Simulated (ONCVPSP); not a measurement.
Transferability test, ONCV potential for Ac (Z = 89)

actinium (Ac), optimised norm-conserving Vanderbilt (ONCV), made with ONCVPSP 4.0.1 (BLYP, fully relativistic). Core [Xe] 4f14 5d10, reference 6s2 6p6 6d1.5 7s1.5. Waves: 6s+7s: rc 2.90 bohr, ncon 3, nbas 7, qcut 5.3 1/bohr, 2 projectors; 6p: rc 2.85 bohr, ncon 3, nbas 7, qcut 6 1/bohr, 3 projectors, debl 2.9 Ha; 6d: rc 4.00 bohr, ncon 3, nbas 8, qcut 3.7 1/bohr, 2 projectors, debl 1.5 Ha; f scattering state at 0.02 Ha: rc 3.30 bohr, ncon 4, nbas 9, qcut 3.7 1/bohr, 2 projectors, debl 1.1 Ha. Local part: polynomial inside 2.15 bohr (lpopt 5, dvloc0 4 Ha). Core correction: Teter function, fcfact 1.75, rcfact 1.35.

Open shells are filled in proportion to 2j + 1.

Energies are relative to the spin-unpolarised reference configuration 6s2 6p6 6d1.5 7s1.5; without spin polarisation the order of configurations can differ from experiment.

Q: Give the all-electron excitation energy and the error of the potential for: 6s2 6p6 6d1 7s2; 6s2 6p6 6d1 7s1; 6s2 6p6 6d1 7s0; 6s2 6p6 6d2 7s0.

A:

| valence configuration | charge | ΔE all-electron (eV) | error AE − PS (meV) |
| --- | --- | --- | --- |
| 6s2 6p6 6d1 7s2 | 0 | -0.873 | -0.8 |
| 6s2 6p6 6d1 7s1 | +1 | 5.274 | +0.4 |
| 6s2 6p6 6d1 7s0 | +2 | 16.546 | -0.4 |
| 6s2 6p6 6d2 7s0 | +1 | 6.684 | -4.4 |

Levels in the configuration 6s2 6p6 6d1 7s2:

```tsv
level	all-electron (eV)	pseudo (eV)
6s j=1/2	-40.149	-40.124
6p j=3/2	-18.139	-18.135
6p j=1/2	-24.861	-24.849
6d j=5/2	-1.922	-1.924
6d j=3/2	-2.296	-2.297
7s j=1/2	-3.784	-3.782
```

Time and hardware: the ONCVPSP run behind this took 11 s on one thread (processor not recorded). The command was `oncvpspr.x < Ac.dat > Ac.out`.
